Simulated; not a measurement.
Species: Es I. Configuration: [Rn] 5f11 7s2 (the NIST ground configuration).

All-electron calculation, Dirac Kohn-Sham, LDA (Slater exchange, Perdew-Wang correlation), spin-unpolarised, spherical densities, point nucleus; open shells fill j = l - 1/2 first. Program: a radial shooting solver on a logarithmic mesh with Libxc functionals.

Energy parts (hartree):
total: -33990.4986
kinetic: 43729.9533
electron-nucleus: -89731.2170
Hartree: 12544.6393
exchange-correlation: -533.8743

Orbitals (lengths in bohr, moments of r in powers of bohr; <r^-3> diverges for s and p1/2; r(max) is where P^2 peaks):
orbital,occ.,eigenvalue (hartree),<r^-3>,r(max),<r^4>
1s1/2,2,-5103.418,-,0.007039,1.305e-07
2s1/2,2,-980.6575,-,0.04318,0.00001703
2p1/2,2,-947.4918,-,0.03012,9.524e-06
2p3/2,4,-743.4628,46250,0.04003,0.00002061
3s1/2,2,-253.1183,-,0.1225,0.0006057
3p1/2,2,-238.1071,-,0.1129,0.0005071
3p3/2,4,-190.1912,11850,0.1324,0.0008877
3d3/2,4,-167.2427,2126,0.1011,0.0005506
3d5/2,6,-157.9751,1562,0.1062,0.0006426
4s1/2,2,-67.07909,-,0.2717,0.01187
4p1/2,2,-60.19174,-,0.2670,0.01187
4p3/2,4,-47.23415,3255,0.3041,0.01954
4d3/2,4,-36.53660,557.4,0.2907,0.01961
4d5/2,6,-34.22743,397.1,0.3010,0.02237
4f5/2,6,-20.11671,102.5,0.2513,0.02109
4f7/2,8,-19.47936,94.93,0.2557,0.02244
5s1/2,2,-15.33658,-,0.5534,0.1948
5p1/2,2,-12.51765,-,0.5653,0.2264
5p3/2,4,-9.17167,835.0,0.6396,0.3791
5d3/2,4,-5.09643,122.0,0.6784,0.5915
5d5/2,6,-4.60184,85.15,0.7019,0.6889
6s1/2,2,-2.13148,-,1.164,4.864
6p1/2,2,-1.30263,-,1.263,8.114
6p3/2,4,-0.79518,115.5,1.486,17.75
5f5/2,6,-0.19922,11.15,0.8411,6.985
7s1/2,2,-0.15533,-,3.206,454.0
5f7/2,5,-0.13393,9.858,0.8595,9.657

The highest occupied level is 5f7/2 at -3.644 eV. Summed over all electrons, <r^2> = 88.63 bohr^2, which gives a Langevin (diamagnetic) susceptibility term of -70.2 x 10^-6 cm^3/mol.

The run behind this took 0.31 s on one thread (processor not recorded).
